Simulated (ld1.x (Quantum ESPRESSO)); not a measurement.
What one change does to a pseudopotential (astatine (At), TM)

astatine, norm-conserving Troullier–Martins (Kleinman–Bylander form), made with ld1.x (Quantum ESPRESSO) 7.5 (LDA (PZ), scalar-relativistic). Core [Kr] 4d10 4f14 5s2, reference 5p6 5d10 6s1.75 6p5.25. Waves: 6s (bound): rc 1.85 bohr; 5p (bound): rc 1.40 bohr; 5d (bound): rc 1.50 bohr. Local part: the d channel. Core correction: none.

Occupied shells without a wave of their own: 6p. They enter only through the test configuration that unscreens the potential.

Change: wave 6s (bound): rc 1.85 bohr becomes 6s (bound): rc 1.50 bohr.

Cutoffs: the cutoffs (Ry, on a coarse ladder) from which the occupation-weighted sum of valence levels, in a spherical-Bessel basis at the reference potential, stays within 10 and 1 mRy of its value at 400 Ry; they do not see the model core or the augmentation charge, which bear on the density cutoff. Errors are all-electron minus pseudo energies relative to the spin-unpolarised reference configuration.

**Question.** What does the change do?

**Answer.** The potential gets neither clearly harder nor softer (80 Ry and 140 Ry → 80 Ry and 140 Ry); both files keep a bound ghost (s); of the 9 tests that both files solve, the error grows in 1 and shrinks in 1 by more than 15 % and 0.3 meV (median size 5.6 → 5.8 meV).

```csv
quantity,base,changed
"cutoff, loose",80 Ry,80 Ry
"cutoff, tight",140 Ry,140 Ry
loose cutoff by channel (10 mRy a level),"s 25 Ry, p 60 Ry, d 55 Ry","s 35 Ry, p 60 Ry, d 55 Ry"
bound ghosts,s,s
"error for 5p6 5d10 6s2 6p5, meV [ΔE -3.21 eV]",+4.7,+4.9
"error for 5p6 5d10 6s2 6p4, meV [ΔE 7.48 eV]",+20,+21
"error for 5p6 5d10 6s2 6p3, meV [ΔE 26.44 eV]",+39,+39
"error for 5p6 5d9 6s2 6p6, meV [ΔE 31.49 eV]",-46,-40
"error for 5p6 5d10 6s1 6p5, meV [ΔE 21.12 eV]",-1.9,0.0
"error for 5p6 5d10 6s1 6p6, meV [ΔE 9.77 eV]",-21,-18
"error for 5p6 5d10 6s2 6p5.3, meV [ΔE -4.94 eV]",+0.6,+0.9
"error for 5p6 5d10 6s1.75 6p5.25 (spin-polarised), meV [ΔE -0.11 eV]",+0.7,+0.8
"error for 5p6 5d10 6s2 6p5 (spin-polarised), meV [ΔE -3.32 eV]",+5.6,+5.8
```

 A true bound ghost makes a file unfit for plane-wave use even where its test errors are small: the radial tests pick states by their node count and pass the ghost by.

Cost: of two timed runs behind this, the shorter needed 4.6 s of wall time and the longer 7.7 s, on one thread (processor not recorded).
